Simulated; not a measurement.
`N[CH]([SiH3])[GeH3]` → `[GeH2]` + `NC[SiH3]`  (germylene formation by 1,1-elimination)

Gas-phase electronic energies from the program, PBE0-D4/def2-TZVP geometries. CCSD(T)/CBS adds triple-zeta CCSD(T) − MP2 to the extrapolated MP2 energy (def2 sets, frozen cores). DFT in def2-TZVPP. For Ge outer-core shells are correlated without core-valence functions, which leaves a few kJ/mol of doubt a bond. Scalar relativity is left out up to krypton. One conformer a species, not always the lowest.

| level | ΔE (kJ/mol) | difference from CCSD(T)/CBS |
| --- | --- | --- |
| PBE-D4 | 152.1 | -6.4 |
| r2SCAN-D4 | 166.0 | 7.5 |
| B2PLYP | 141.5 | -17.0 |
| PBE | 141.1 | -17.4 |
| HF/def2-TZVPP | 114.4 | -44.1 |
| MP2/def2-TZVPP | 179.6 | 21.1 |
| SCS-MP2/def2-TZVPP | 161.6 | 3.1 |
| CCSD/def2-TZVPP | 154.0 | -4.5 |
| CCSD(T)/def2-TZVPP | 161.2 | 2.7 |
| HF/CBS(def2) | 112.7 | -45.8 |
| CCSD(T)/CBS | 158.5 | 0 |

Largest T1 diagnostic among the species: 0.012.

The D4 term adds +17.8 kJ/mol with B3LYP and +9.7 kJ/mol with PBE0; it sums over pairs of atoms, weighted by their polarisabilities, and B3LYP, whose exchange is more repulsive, gets the larger term. From PBE to PBE0 (25 % exact exchange), in def2-TZVPP and without D4, ΔE moves by +9.4 kJ/mol.

B3LYP here is the variant with VWN-RPA as its local correlation; programs differ in this.

CCSD(T)/CBS has its own doubt, a few kJ/mol and more with outer-core shells, so smaller differences from it don't rank the levels.

Wall-clock times of runs on species here (3 to 13 atoms): PBE0-D4/def2-TZVPP single point (3 runs), 0.55 to 3.9 s each on 2 to 4 threads; PBE0-D4/def2-TZVP vibrational analysis (2 runs), 3 to 81 s each on 2 threads. They ran on Arm Neoverse V2 or Intel Xeon Platinum 8259CL (where recorded). Some hosts were shared with other jobs. The program was a development build.
